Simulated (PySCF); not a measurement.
This PySCF input asks for the NMR shieldings of SMILES N#CCPC1CCCCC1, C8H14NP; the geometry comes from GFN2-xTB.

```python
import basis_set_exchange as bse
import numpy as np
from pyscf import gto, dft
from pyscf.prop import nmr

atoms = """
N     3.060086    2.195288    0.953403
C     2.924237    1.061306    0.877040
C     2.767488   -0.353251    0.737343
P     2.102967   -0.835659   -0.963229
C     0.292175   -0.388981   -0.816706
C    -0.005717    1.012343   -0.291062
C    -1.508542    1.275348   -0.358806
C    -2.272585    0.234844    0.455091
C    -1.960401   -1.172297   -0.046583
C    -0.458073   -1.437085    0.005878
H     3.744688   -0.833297    0.851783
H     2.097143   -0.750106    1.504371
H     2.470314    0.367937   -1.584115
H    -0.067506   -0.452818   -1.854626
H     0.532716    1.762353   -0.876155
H     0.323687    1.105369    0.746170
H    -1.837436    1.233094   -1.399960
H    -1.721910    2.276135    0.020900
H    -3.345479    0.423640    0.385084
H    -1.988377    0.317259    1.506898
H    -2.308196   -1.275632   -1.077108
H    -2.487440   -1.911061    0.561202
H    -0.126870   -1.397479    1.047447
H    -0.238705   -2.437487   -0.376704
"""
names = dict.fromkeys(["N", "C", "P", "H"], "pcSseg-1")
basis = {el: gto.basis.parse(bse.get_basis(n, elements=[el], fmt="nwchem")) for el, n in names.items()}
mol = gto.M(atom=atoms, basis=basis, charge=0, verbose=0)
mf = dft.RKS(mol, xc="PBE0")
mf.grids.level = 2
mf.grids.alignment = dft.numint.BLKSIZE   # the property module wants whole blocks of grid points
mf.conv_tol = 1e-9
mf.kernel()

calc = nmr.RKS(mf)   # GIAO
C = mf.mo_coeff
Co = C[:, mf.mo_occ > 0]
resp = mf.gen_response(singlet=True, hermi=2)
def vind(x):   # induced exchange potential for any number of trial vectors
    d = np.einsum("pi,xij,qj->xpq", C, 2 * x.reshape(-1, C.shape[1], Co.shape[1]), Co, optimize=True)
    return np.einsum("xpq,pi,qj->xij", resp(d - d.transpose(0, 2, 1)), C, Co, optimize=True).ravel()
mo1, _ = nmr.rhf.solve_mo1(calc, with_cphf=vind)
sigma = calc.kernel(mo1)
for i, s in enumerate(sigma):   # ppm
    w = np.linalg.eigvalsh((s + s.T) / 2)
    print("%2d %-2s iso %8.1f  s11 %8.1f  s22 %8.1f  s33 %8.1f" % (i, mol.atom_pure_symbol(i), w.mean(), *w))
```

Q: Give the expected output.

A: 
```
 0 N  iso    -32.5  s11   -203.8  s22   -166.6  s33    273.1
 1 C  iso     60.7  s11    -63.5  s22    -47.5  s33    292.9
 2 C  iso    184.0  s11    175.2  s22    182.7  s33    194.1
 3 P  iso    356.9  s11    330.1  s22    345.4  s33    395.1
 4 C  iso    147.4  s11    136.4  s22    143.6  s33    162.1
 5 C  iso    147.3  s11    139.7  s22    149.6  s33    152.6
 6 C  iso    154.7  s11    150.4  s22    156.0  s33    157.6
 7 C  iso    157.0  s11    152.3  s22    156.2  s33    162.5
 8 C  iso    155.0  s11    151.3  s22    156.3  s33    157.4
 9 C  iso    154.1  s11    147.4  s22    155.5  s33    159.4
10 H  iso     29.5  s11     23.4  s22     27.5  s33     37.4
11 H  iso     29.8  s11     25.6  s22     29.2  s33     34.7
12 H  iso     27.7  s11     24.3  s22     26.7  s33     32.0
13 H  iso     30.2  s11     26.1  s22     30.0  s33     34.6
14 H  iso     29.4  s11     23.9  s22     29.6  s33     34.8
15 H  iso     29.9  s11     24.7  s22     30.2  s33     34.8
16 H  iso     30.4  s11     26.6  s22     28.5  s33     36.2
17 H  iso     29.7  s11     24.6  s22     27.7  s33     36.8
18 H  iso     29.9  s11     25.0  s22     27.4  s33     37.3
19 H  iso     30.5  s11     27.5  s22     28.0  s33     36.1
20 H  iso     30.4  s11     26.5  s22     28.3  s33     36.3
21 H  iso     29.8  s11     24.7  s22     27.5  s33     37.1
22 H  iso     30.7  s11     26.3  s22     31.3  s33     34.5
23 H  iso     29.9  s11     24.1  s22     29.4  s33     36.2
```

These numbers come from an equivalent density-fitted implementation of the same equations, which agrees with the script to about 0.01 ppm for H and up to a few tenths of a ppm for heavy atoms, so last digits may differ.

Size and cost of the density-fitted run: 247 basis functions, 45 s wall time on 1 thread of an Intel Xeon 6975P-C, shared host; peak memory 1.1 GiB.
